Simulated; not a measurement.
The numbers below are computed, except where a source is named.
Species: Am37+. Configuration: [Kr] 4d10 4f12. Level of theory: Dirac Kohn-Sham, PBE, spin-unpolarised, spherical densities, point nucleus; open shells are shared between the two j in proportion to 2j + 1 (a radial shooting solver on a logarithmic mesh with Libxc functionals).

Spin-orbit splittings of the eigenvalues, e(l+1/2) - e(l-1/2), with zeta = 2 splitting/(2l+1) and mean radii in bohr:

| shell | occ. | splitting (eV) | zeta (eV) | <r> j=l-1/2 | <r> j=l+1/2 |
|---|---|---|---|---|---|
| 2p | 6 | 4504 | 3003 | 0.04330 | 0.05395 |
| 3p | 6 | 1052 | 701.5 | 0.1310 | 0.1500 |
| 3d | 10 | 210.0 | 83.98 | 0.1290 | 0.1346 |
| 4p | 6 | 292.3 | 194.8 | 0.2955 | 0.3296 |
| 4d | 10 | 54.85 | 21.94 | 0.3220 | 0.3315 |
| 4f | 12 | 15.54 | 4.439 | 0.3100 | 0.3144 |

Time and hardware: the run behind this took 0.14 s on one thread (processor not recorded).
